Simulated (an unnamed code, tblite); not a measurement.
Removing and adding an electron: cis-ZrF2(amdMe)2 (C8H18F2N4Zr). The state is a singlet with charge 0. Geometry: PBE-D4/def2-SVP. The unnamed code, gas phase; energy differences of separate SCF runs; the oxidised species was run as a doublet alone; the reduced species was run as a doublet alone.

Cartesian coordinates in Å:
```
Zr -1.2495 0.7745 0.5009
F -3.1465 0.5401 0.1270
F -1.3218 2.3006 1.7034
N -0.6846 0.0127 -1.5564
C -0.9486 -1.0581 -2.4815
C 0.0123 1.1103 -1.8772
C 0.7027 1.2923 -3.2044
N 0.0013 2.0194 -0.8904
C 0.7490 3.2507 -0.8988
H -1.5823 -0.7421 -3.3450
H -1.4928 -1.8694 -1.9589
H -0.0183 -1.5067 -2.9058
H -0.0526 1.4649 -4.0010
H 1.2601 0.3758 -3.4850
H 1.4001 2.1491 -3.1975
H 0.5132 3.8157 0.0239
H 0.4952 3.9100 -1.7614
H 1.8546 3.0936 -0.9164
N -1.2384 -1.1475 1.6170
C -2.1505 -2.1875 2.0227
C 0.0904 -1.1695 1.8403
C 0.7988 -2.2588 2.6017
N 0.6952 -0.0978 1.3280
C 2.1034 0.1701 1.4503
H -1.9164 -3.1771 1.5625
H -3.1731 -1.9117 1.7000
H -2.1794 -2.3341 3.1278
H 1.8210 -2.4215 2.2097
H 0.2415 -3.2129 2.5665
H 0.8983 -1.9655 3.6685
H 2.3559 1.0694 0.8549
H 2.7435 -0.6632 1.0729
H 2.4181 0.3744 2.5017
```

In the def2 sets Zr takes a core potential; there is no spin–orbit coupling. The xTB rows come from tblite. Single mean-field runs in def2-TZVP are fitted with def2-universal-jkfit. HOMO above LUMO, or a gap near zero within one spin, warns that the state may not be the lowest or that an electron is smeared out.

| level | −HOMO (eV) | vertical IE (eV) | −LUMO (eV) | vertical EA (eV) | HOMO–LUMO gap (eV) | IE − EA (eV) | remarks |
| --- | --- | --- | --- | --- | --- | --- | --- |
| GFN1-xTB | 10.14 | 12.41 | 8.40 | 5.72 | 1.75 | 6.69 | – |
| GFN2-xTB | 9.37 | 11.72 | 6.49 | 3.96 | 2.89 | 7.76 | – |
| PBE-D4/def2-TZVP | 4.91 | 7.13 | 1.79 | -0.32 | 3.12 | 7.45 | HOMO above zero (-1 doublet), gap within one spin near zero (+1 doublet) |
| B97M-V/def2-TZVP | 5.21 | 7.30 | 1.61 | -0.48 | 3.60 | 7.77 | HOMO above zero (-1 doublet), gap within one spin near zero (+1 doublet) |
| PBE0-D4/def2-TZVP | 6.07 | 7.50 | 0.87 | -0.48 | 5.21 | 7.98 | HOMO above zero (-1 doublet) |

   A HOMO above zero means that the electron is unbound at that level or that self-interaction error raises the level; the energy of removing that electron tells which. Raw xTB energy differences between charge states are shifted by several eV; the methods need an empirical correction for them. Sets without diffuse functions give affinities that are too small. A negative affinity means that the extra electron isn't bound; its size then hangs on the basis.

Wall times with 33 atoms in the input: PBE-D4/def2-TZVP single point in the unnamed code (3 runs), 3.2 to 6 s each on one NVIDIA H100 GPU, with 2 threads; PBE0-D4/def2-TZVP single point in the unnamed code (3 runs), 5.5 to 6.5 s each on one NVIDIA H100 GPU, with 2 threads; B97M-V/def2-TZVP single point in the unnamed code (3 runs), 6 to 10 s each on one NVIDIA H100 GPU, with 2 threads. They ran on 2 threads of AMD EPYC 7R13, plus one NVIDIA H100 GPU. The hosts and some GPUs were shared, so the times are rough. The unnamed code was a development build.
